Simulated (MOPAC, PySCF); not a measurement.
[Ti(CH3)4], neutral singlet in the gas phase. 

Z-matrix (Å, degrees):
```
Ti
C 1 2.0697
H 2 1.1121 1 109.88
H 2 1.1122 3 109.07 1 120.54
H 2 1.1122 3 109.06 4 119.02
C 1 2.0701 2 109.69 3 93.26
H 6 1.1122 1 110.01 2 -30.27
H 6 1.1122 7 109.08 1 120.51
H 6 1.1123 7 109.07 8 119.03
C 1 2.0702 2 109.63 3 -26.89
H 10 1.1121 1 109.97 2 -31.17
H 10 1.1123 11 109.09 1 -120.57
H 10 1.1123 11 109.08 12 -119.03
C 1 2.0703 2 109.54 3 -146.75
H 14 1.1122 1 109.98 2 -32.58
H 14 1.1123 15 109.09 1 120.49
H 14 1.1124 15 109.08 16 119.04
```
Charge 0, spin multiplicity 1.

All levels are single points at this geometry (PBE-D3(BJ)/def2-SVP); Pople sets use spherical d functions. Orbital energies aren't observables, and empty levels follow the basis.

M06-2X/6-31G* (LANL2DZ on Ti) in PySCF gives HOMO (eV) = -8.69.

Estimate the HOMO (eV) from each of these levels: B3LYP-D3(BJ)/def2-TZVP in PySCF; PBE-D3(BJ)/def2-TZVP in PySCF; TPSSh-D3(BJ)/def2-TZVP in PySCF; B3LYP/6-311+G** (LANL2DZ on Ti) in PySCF; B3LYP/6-31G* (LANL2DZ on Ti) in PySCF; B3LYP/LANL2DZ in PySCF; BP86/6-31G* (LANL2DZ on Ti) in PySCF; PBE/6-31G* (LANL2DZ on Ti) in PySCF; SVWN5/6-31G* (LANL2DZ on Ti) in PySCF; HF/3-21G in PySCF; HF/6-31G* (LANL2DZ on Ti) in PySCF; PM7 in MOPAC.


```json
[
 {"level": "B3LYP-D3(BJ)/def2-TZVP in PySCF", "HOMO (eV)": "-7.28"},
 {"level": "PBE-D3(BJ)/def2-TZVP in PySCF", "HOMO (eV)": "-6.14"},
 {"level": "TPSSh-D3(BJ)/def2-TZVP in PySCF", "HOMO (eV)": "-6.78"},
 {"level": "B3LYP/6-311+G** (LANL2DZ on Ti) in PySCF", "HOMO (eV)": "-7.39"},
 {"level": "B3LYP/6-31G* (LANL2DZ on Ti) in PySCF", "HOMO (eV)": "-7.15"},
 {"level": "B3LYP/LANL2DZ in PySCF", "HOMO (eV)": "-7.22"},
 {"level": "BP86/6-31G* (LANL2DZ on Ti) in PySCF", "HOMO (eV)": "-6.08"},
 {"level": "PBE/6-31G* (LANL2DZ on Ti) in PySCF", "HOMO (eV)": "-5.98"},
 {"level": "SVWN5/6-31G* (LANL2DZ on Ti) in PySCF", "HOMO (eV)": "-6.03"},
 {"level": "HF/3-21G in PySCF", "HOMO (eV)": "-10.85"},
 {"level": "HF/6-31G* (LANL2DZ on Ti) in PySCF", "HOMO (eV)": "-10.85"},
 {"level": "PM7 in MOPAC", "HOMO (eV)": "-9.53"}
]
```
